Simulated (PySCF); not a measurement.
Isomers of C7H15OP, mass 146.086 u with the commonest isotopes. Computed with PBE0/pcSseg-1 in PySCF (dipole) on a GFN2-xTB geometry, gas phase. One conformer each, none proved a minimum here; rigid rotors.

Question: Order these by rotational constant A, smallest first.
A. `[CH2:1]=[CH:2][CH2:3][P@:4]([CH3:5])(=[O:6])[CH2:7][CH2:8][CH3:9]` with C1–C2–C3–P4 -118°, C2–C3–P4–C5 63°, C3–P4–C7–C8 74°, P4–C7–C8–C9 172°
B. `[CH2:1]=[CH:2][P@@:3]([CH3:4])(=[O:5])[C:6]([CH3:7])([CH3:8])[CH3:9]` with C1–C2–P3–C4 -130°
C. `[CH3:1][CH2:2][CH2:3][CH2:4][P:5]1(=[O:6])[CH2:7][CH2:8][CH2:9]1` with C1–C2–C3–C4 177°, C2–C3–C4–P5 -62°, C3–C4–P5–O6 -46°, C4–P5–C7–C8 118°, P5–C7–C8–C9 -14°, C7–C8–C9–P5 14°, C4–P5–C9–C8 -122°
D. `[CH3:1][C:2](=[O:3])[P:4]([CH3:5])[C:6]([CH3:7])([CH3:8])[CH3:9]` with C1–C2–P4–C5 -47°
E. `[CH3:1][C:2]([CH3:3])([CH3:4])[C@@H:5]1[CH2:6][CH2:7][P@@H:8]1=[O:9]` with C2–C5–C6–C7 -144°, C5–C6–C7–P8 19°, C6–C7–P8–O9 106°, C2–C5–P8–C7 142°

Answer: B (1771 MHz), D (1960 MHz), E (2104 MHz), A (2422 MHz), C (2612 MHz).

Question: Order these by dipole moment, largest first.
A. `[CH2:1]=[CH:2][P@@:3]([CH3:4])(=[O:5])[C:6]([CH3:7])([CH3:8])[CH3:9]` with C1–C2–P3–C4 -130°
B. `[CH3:1][CH2:2][CH2:3][CH2:4][P:5]1(=[O:6])[CH2:7][CH2:8][CH2:9]1` with C1–C2–C3–C4 177°, C2–C3–C4–P5 -62°, C3–C4–P5–O6 -46°, C4–P5–C7–C8 118°, P5–C7–C8–C9 -14°, C7–C8–C9–P5 14°, C4–P5–C9–C8 -122°
C. `[CH3:1][C:2](=[O:3])[P:4]([CH3:5])[C:6]([CH3:7])([CH3:8])[CH3:9]` with C1–C2–P4–C5 -47°
D. `[CH3:1][C@@H:2]1[CH2:3][CH2:4][CH2:5][P@@H:6](=[O:7])[C@@H:8]1[CH3:9]` with C1–C2–C3–C4 -62°, C2–C3–C4–C5 -67°, C3–C4–C5–P6 57°, C4–C5–P6–O7 -170°

Answer: D (4.42 D), B (3.77 D), A (3.63 D), C (2.66 D).

Question: Order these by rotational constant B, largest first.
A. `[CH2:1]=[CH:2][P@@:3]([CH3:4])(=[O:5])[C:6]([CH3:7])([CH3:8])[CH3:9]` with C1–C2–P3–C4 -130°
B. `[CH3:1][C@@H:2]1[CH2:3][CH2:4][CH2:5][P@@H:6](=[O:7])[C@@H:8]1[CH3:9]` with C1–C2–C3–C4 -62°, C2–C3–C4–C5 -67°, C3–C4–C5–P6 57°, C4–C5–P6–O7 -170°
C. `[CH3:1][C:2]([CH3:3])([CH3:4])[C@@H:5]1[CH2:6][CH2:7][P@@H:8]1=[O:9]` with C2–C5–C6–C7 -144°, C5–C6–C7–P8 19°, C6–C7–P8–O9 106°, C2–C5–P8–C7 142°
D. `[CH2:1]=[CH:2][CH2:3][P@:4]([CH3:5])(=[O:6])[CH2:7][CH2:8][CH3:9]` with C1–C2–C3–P4 -118°, C2–C3–P4–C5 63°, C3–P4–C7–C8 74°, P4–C7–C8–C9 172°
E. `[CH3:1][CH2:2][CH2:3][CH2:4][P:5]1(=[O:6])[CH2:7][CH2:8][CH2:9]1` with C1–C2–C3–C4 177°, C2–C3–C4–P5 -62°, C3–C4–P5–O6 -46°, C4–P5–C7–C8 118°, P5–C7–C8–C9 -14°, C7–C8–C9–P5 14°, C4–P5–C9–C8 -122°

Answer: B (1405 MHz), A (1172 MHz), C (1105 MHz), E (791.4 MHz), D (716.4 MHz).

```
                       SMILES  point group  Ia (u·Å²)  Ib (u·Å²)  Ic (u·Å²)      κ  μa (D)  μb (D)  μc (D)
               CCCCP1(=O)CCC1           C1     193.47     638.59     673.85  -0.96    0.34    1.31    3.52
   CC(C)(C)[C@@H]1CC[P@@H]1=O           C1     240.22     457.35     549.36  -0.69    1.08    2.98    1.98
      C=C[P@@](C)(=O)C(C)(C)C           C1     285.29     431.24     479.16  -0.67    0.95    0.91    3.38
C[C@@H]1CCC[P@@H](=O)[C@@H]1C           C1     290.41     359.82     550.98   0.18    4.40    0.21    0.32
           CC(=O)P(C)C(C)(C)C           C1     257.82     457.32     568.43  -0.60    0.04    2.48    0.95
           C=CC[P@](C)(=O)CCC           C1     208.67     705.41     760.21  -0.94    0.22    1.18    3.54
```

Timing: 6 timed runs behind this (PBE0/pcSseg-1 NMR shielding; inputs of 24 atoms) took 49 s to 2.9 min of wall time each (median 2 min), on one thread of various Arm Neoverse processors (where recorded). Some hosts were shared with other jobs, which can slow a run.
